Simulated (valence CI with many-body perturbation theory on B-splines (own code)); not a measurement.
**Which ion has this spectrum?**

A relativistic CI+MBPT calculation for an atom or ion with 49 electrons gives these levels (cm⁻¹):

| J | Parity | E | g |
| --- | --- | --- | --- |
| 9/2 | odd | 0 | 0.82 |
| 3/2 | odd | 76065 | 0.81 |
| 5/2 | odd | 126024 | 0.81 |
| 11/2 | odd | 262427 | 0.98 |
| 9/2 | odd | 300716 | 0.99 |
| 13/2 | odd | 329399 | 0.99 |
| 5/2 | odd | 330860 | 1.00 |
| 3/2 | odd | 333818 | 1.24 |
| 7/2 | odd | 334308 | 0.98 |
| 15/2 | odd | 363842 | 1.00 |
| 7/2 | odd | 370461 | 1.06 |
| 5/2 | odd | 390802 | 1.07 |
| 1/2 | odd | 391148 | 0.22 |
| 3/2 | odd | 392059 | 1.03 |

The energies are calculated, and their last digits are not significant.

(1) Which is it?
A. Mt60+
B. Rf55+
C. Bh58+
D. Ds61+

Results:

(1) C. Bh58+, ground level (4f5/2^3) J=9/2.

The run behind this took 55 s of wall time on one thread of Intel Xeon at 2.3 GHz. The host was shared with other jobs, which can slow a run.
